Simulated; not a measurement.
A structure relaxed at PBE-D4/def2-SVP, charge 0, singlet:

```xyz
22

In   -0.606   -1.191   -1.194
H     0.224   -1.941   -2.508
H    -2.215   -1.226   -0.540
O     0.017    0.925   -1.202
C    -0.966    1.955   -1.262
C    -0.318    3.319   -1.458
In    1.479    0.914    0.449
H     3.048    0.869   -0.266
H     0.732    1.725    1.792
O     0.784   -1.178    0.518
C     0.398   -1.773    1.751
C     0.159   -3.268    1.588
H    -1.654    1.747   -2.115
H    -1.599    1.965   -0.341
H     0.342    3.574   -0.601
H    -1.084    4.117   -1.533
H     0.295    3.333   -2.380
H     1.208   -1.609    2.501
H    -0.519   -1.286    2.167
H    -0.115   -3.737    2.555
H    -0.674   -3.463    0.879
H     1.067   -3.770    1.199
```

Q: Give its formula, name or SMILES and point group.

A: (H2In-mu-OEt)2 (C4H14In2O2). Point group C2 (tolerance 0.1 Å).

Q: Summarise the bond lengths by kind (pairs closer than 1.2 times the sum of covalent radii, bridged metal pairs left out).

A: 4 × In–O 2.20 to 2.21 Å; 2 × C–O 1.42 Å; 2 × C–C 1.52 Å; 10 × C–H 1.11 to 1.12 Å; 4 × H–In 1.73 to 1.74 Å.

In the def2 sets In takes a core potential; there is no spin–orbit coupling.

The PBE-D4/def2-SVP relaxation behind this (22 atoms in its input) took 85 s on one NVIDIA H100 GPU, with 2 threads of AMD EPYC 7R13. Command: `dft run in.yaml --threads 2 --pin off --events-out ev --progress --plain --max-ram 32768MiB --backend cuda --devices 0, --max-vram 18GiB`. The host and GPU were shared with other jobs. The program was a development build.
